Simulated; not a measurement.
Harmonic frequencies (cm⁻¹) at PBE0-D4/def2-TZVP from the program: 13, 31, 62, 77, 96, 106, 223, 284, 293, 352, 499, 640, 734, 735, 766, 908, 955, 959, 992, 1155, 1180, 1191, 1233, 1487, 1496, 1502, 2215, 2215, 2220, 3011, 3076, 3084, 3965.

Each molecule was computed in one conformer, which needn't be the lowest.

**Question.** Which molecule is it?
A. `[CH3][AlH][Se]C`
B. `C[O][Al]([OH])[O][SiH3]`
C. `[NH2][Al]([F])[O][SiH3]`
D. `[CH3][Al]([Cl])[O][SiH3]`

**Answer.** B.

Wall-clock times of runs on species here: PBE0-D4/def2-TZVP vibrational analysis (4 runs), 93 s to 3.7 min each. They ran on 2 to 4 threads of AMD EPYC 7R13 or Arm Neoverse V1 (where recorded), plus one NVIDIA H100 GPU for one of the runs. Some shared hosts and GPUs; development build.
